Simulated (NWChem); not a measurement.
Species: C$_{2}$H$_{4}$AlF$_{2}$N; SMILES of its parts CC#N.[F][AlH][F]

```xyz
10

Al     0.0001     1.2908     0.4254
H      0.0001     1.4508     1.9995
F      1.4103     1.6337    -0.3987
F     -1.4098     1.6347    -0.3989
C      0.0001    -3.3318    -0.1708
C     -0.0003    -1.8895     0.0211
N     -0.0006    -0.7465     0.1724
H     -0.9389    -3.6420    -0.6395
H      0.1033    -3.8343     0.7959
H      0.8362    -3.6178    -0.8164
```
Atoms are numbered in this order, from 1.

Results from NWChem. The geometry was optimised at B3LYP/6-31G* (spherical d). B3LYP is NWChem's, with the RPA form of VWN correlation. Ions are spin-unrestricted doublets at the neutral geometry; other ion states weren't tried.

Task: Among these, which level gives the highest value of “vertical ionisation energy, ΔSCF (eV)”?
A) LRC-wPBEh/def2-SVP
B) PBE0/def2-SVP
C) B3LYP/def2-SVP
D) PBE/def2-SVP

Result: A, LRC-wPBEh/def2-SVP. Values: PBE/def2-SVP 10.26; B3LYP/def2-SVP 10.76; PBE0/def2-SVP 10.76; LRC-wPBEh/def2-SVP 12.53
